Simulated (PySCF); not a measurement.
Relativistic effects on the NMR shieldings of In(OCMe2)Cl3 (SMILES CC(C)=[O]->[In]([Cl])([Cl])[Cl])

Cartesian coordinates in Å; atom numbers follow the order of the lines, from 1:
```xyz
14

In   -0.5000   -0.9974   -2.3042
O    -0.4474   -0.9192   -0.0596
C    -0.0069   -0.0372    0.6788
C    -0.1095   -0.2151    2.1530
C     0.6193    1.1966    0.1298
H     0.8937   -0.1427    2.6025
H    -0.7023    0.6131    2.5746
H    -0.5737   -1.1772    2.3982
H    -0.1099    1.6916   -0.5346
H     1.4638    0.8979   -0.5151
H     0.9587    1.8888    0.9087
Cl    1.8259   -0.8424   -2.6454
Cl   -1.6958    0.9956   -2.6684
Cl   -1.6354   -2.9962   -2.6751
```

Level of theory for the GIAO shieldings: PBE0/pcSseg-1 (x2c-TZVPall-2c with s functions decontracted on In), isolated molecule, finite nuclei, structure from PBE0-D3(BJ)/def2-SVP (PySCF 2.14 with density-fitted X2C routines).

Equivalent atoms are averaged.

Isotropic shieldings, SFX2C-1e:
| atoms | σ (ppm) |
| --- | --- |
| In1 | 3137 |
| O2 | -204.6 |
| C3 | -52.1 |
| C4/C5 | 150.5 |
| H6/H7/H8/H9/H10/H11 | 28.47 |

Question: What does spin–orbit coupling add to each value?

Answer: 
```json
{"atoms": "In1", "place against the nearest atom past Zn": "itself", "spin change": "+893", "σ, full (ppm)": "4029"}
{"atoms": "O2", "place against the nearest atom past Zn": "bonded", "spin change": "+2.3", "σ, full (ppm)": "-202.3"}
{"atoms": "C3", "place against the nearest atom past Zn": "2 bonds away", "spin change": "+0.8", "σ, full (ppm)": "-51.3"}
{"atoms": "C4/C5", "place against the nearest atom past Zn": "3 bonds away", "spin change": "+0.3", "σ, full (ppm)": "150.8"}
{"atoms": "H6/H7/H8/H9/H10/H11", "place against the nearest atom past Zn": "4 bonds away", "spin change": "+0.03", "σ, full (ppm)": "28.50"}
```

Spin change: spin–orbit X2C less spin-free X2C; at a heavy nucleus it also holds the spin-dependent field terms, which shield all compounds of the element alike (a few ppm at F already). Among H and C the largest spin change is at C3 (2 bonds away): shielded by 0.8 ppm, so its chemical shift falls against a spin-free estimate.

Question: How much does spin–orbit coupling lower the total energy, and what happens to the HOMO–LUMO gap?

Answer: With screened-nuclear spin–orbit coupling the energy falls by 19.7 eV, nearly all of it in the cores of the heavy atoms; the gap goes from 6.30 to 6.29 eV.

Timing: of two timed runs behind this (inputs of 14 atoms), the shorter needed 2 min of wall time and the longer 6.4 min, on one thread of Arm Neoverse V2. The hosts were shared with other jobs, which can slow a run.
